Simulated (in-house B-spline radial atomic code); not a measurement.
**Ionising Pu46+ with different functionals**

Computed with an all-electron radial atomic-structure program (B-spline basis): scalar-relativistic (spin-free X2C) Hamiltonian, Fermi nucleus of rms radius 5.8948 fm, spin-polarised at highest spin, spherical fractional occupations for the functionals, the average over the highest-spin determinants for Hartree-Fock. The ionisation energy is the difference of two self-consistent energies, [Kr] 4d10 4f2 → [Kr] 4d10 4f1, without Breit or QED terms; ε is the level of the shell that loses the electron (its least bound occupied spin orbital). There is no spin-orbit coupling in this Hamiltonian.

Hybrids are left out here: with spherical fractional occupations of an open shell their exact exchange keeps a self-interaction that integer-occupation calculations don't have.

```
      method          rung  ΔSCF (eV)  -ε(4f) (eV)
Hartree-Fock  Hartree-Fock          ?            ?
    LDA PW92           LDA     2314.0       2275.3
        TPSS      meta-GGA     2312.6       2274.0
      r2SCAN      meta-GGA          ?            ?
```

Question: What does Hartree-Fock give?

Answer: ΔSCF 2311.3 eV, and -ε(4f) = 2313.6 eV.

Question: What does r2SCAN give?

Answer: ΔSCF 2312.2 eV, and -ε(4f) = 2274.0 eV.

Question: How do they compare with the NIST value?

Answer: NIST lists 2310 eV ± 110 (tabulated theory, ground level to ground level). Errors run from +1.3 to +4.0 eV; all lie within about twice that uncertainty, so the table can't rank the methods. Hartree-Fock also lacks correlation.

Run times: 4 timed runs behind this took 0.21 to 0.41 s of wall time each, on one thread (processor not recorded).
